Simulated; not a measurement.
Compare A (`CC(=S)[O][GeH3]`) with its isomer B (`C=[CH][GeH]([OH])[SH]`).

Computed with an electronic-structure code on PBE0-D4/def2-TZVP structures; ΔE is electronic, products minus reactants. CCSD(T)/CBS adds triple-zeta CCSD(T) − MP2 to the extrapolated MP2 energy (def2 sets, frozen cores). DFT in def2-TZVPP. B3LYP here is the variant with VWN-RPA as its local correlation; programs differ in this. For Ge outer-core shells are correlated without core-valence functions, which leaves a few kJ/mol of doubt a bond. Scalar relativity is left out up to krypton. Each species was taken in one conformer, which may not be the lowest.

A:

Z-matrix (Å, degrees):
```
C
C 1 1.498
H 1 1.086 2 110.7
H 1 1.096 2 110.3 3 120.7
H 1 1.096 2 110.3 3 -120.7
S 2 1.626 1 123.3 3 0.0
O 2 1.326 1 116.3 3 -180.0
Ge 7 1.813 2 127.9 1 0.1
H 8 1.527 7 101.9 2 -180.0
H 8 1.534 7 108.5 2 -60.7
H 8 1.534 7 108.5 2 60.8
```

B:

```xyz
11

C    -0.366   -0.849    1.658
C    -0.982   -0.372    0.583
Ge   -0.014    0.023   -1.033
O     1.647   -0.514   -0.682
S    -0.029    2.194   -1.521
H    -0.907   -1.064    2.576
H     0.701   -1.045    1.660
H    -2.051   -0.180    0.603
H    -0.552   -0.653   -2.306
H     2.286   -0.107   -1.272
H     0.269    2.566   -0.265
```

**Question.** Which isomer does CCSD(T)/CBS put lower? Give the gap. (Best estimate.)

**Answer.** The program gave: B, by 111.3 kJ/mol.

**Question.** Give E(B) − E(A) in kJ/mol with LDA (SPW92), CCSD/def2-TZVPP, B3LYP, CCSD(T)/def2-TZVPP, HF/def2-TZVPP, B3LYP-D4, CCSD(T)/def2-SVP. (Best estimate.)

**Answer.** Computed: LDA (SPW92) -69.8, CCSD/def2-TZVPP -114.4, B3LYP -95.6, CCSD(T)/def2-TZVPP -109.4, HF/def2-TZVPP -113.0, B3LYP-D4 -95.0, CCSD(T)/def2-SVP -79.7. None reverses the order clearly.

**Question.** Does the order hold for the free energy at 298.15 K (harmonic terms from PBE0-D4)? (An estimate is asked.)

**Answer.** The calculation gave: Yes: G(B) − G(A) = -108.2 kJ/mol, for one conformer each. Modes under 60 cm⁻¹, often nearly free rotors, make the harmonic entropy too high.

Largest T1 diagnostic: 0.015.

From PBE to PBE0 (25 % exact exchange), in def2-TZVPP and without D4, E(B) − E(A) moves by −9.6 kJ/mol. Leaving LDA and LC-ωPBE aside and taking each functional with its dispersion term where it has one, the values, not all of them listed here, spread over 21.0 kJ/mol, from BHLYP-D4 to revPBE-D4. LDA lies +16.6 kJ/mol from PBE without D4.

Wall-clock times of runs on species here (11 atoms): revPBE-D4/def2-TZVPP single point (2 runs), 0.95 to 2.9 s each; BHLYP-D4/def2-TZVPP single point (2 runs), 1.6 to 4.9 s each; CCSD(T)/def2-SVP single point (2 runs), 3.7 to 14 s each; PBE0-D4/def2-TZVPP single point (2 runs), 1.6 to 17 s each; PBE0-D4/def2-TZVP relaxation (2 runs), 20 s to 2.3 min each; CCSD(T)/def2-TZVPP single point (2 runs), 92 s to 7.3 min each. They ran on 4 threads of AMD EPYC 9R45 or Intel Xeon at 2.5 GHz (where recorded). Some hosts were shared, and the program was a development build.
